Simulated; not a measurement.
Starting geometry of a relaxation: C3H3S2 (charge +1), drawn as [CH2+]C(=S)C=S.

```xyz
8

S      1.0699     1.6155    -1.2291
S      0.3584    -1.6905     1.2971
C     -1.3094    -0.0370     0.0187
C      0.0813    -0.4110     0.3153
C      1.2359     0.3221    -0.2376
H     -2.1301    -0.6005     0.4441
H     -1.5444     0.8001    -0.6240
H      2.2385     0.0014     0.0154
```
Charge +1, spin multiplicity 1.

Level of theory: B3LYP (VWN5)-D3(BJ)/def2-TZVP, restricted.

After 18 energy evaluations the energy has fallen by 44.0 kcal/mol and it rearranges, SMILES S=C1C=[S+]C1. Against the intended bonding: Newly counted as bonds: S1–C3 (3.15 → 1.87 Å). The end point (Cs): minimum.

Final geometry:
```xyz
8

S      0.2806     1.4688    -0.7471
S      0.2383    -2.0518     1.0536
C     -0.9999     0.2431    -0.1396
C      0.1703    -0.6251     0.3224
C      1.2268     0.2665    -0.1178
H     -1.6239     0.6617     0.6485
H     -1.5993    -0.1586    -0.9550
H      2.3073     0.1955    -0.0652
```

The run left the plane of its flat start without a push: numerical noise or an electronic solution of lower symmetry broke it. Bonds are judged by distance (1.2 times the sum of covalent radii, 1.32 for bridging hydrogen, 1.5 where pieces are held stiffly; atoms across a flat four-ring of two O, N, S or halogen bridges, and doubly bridged s-block atoms, are not joined).
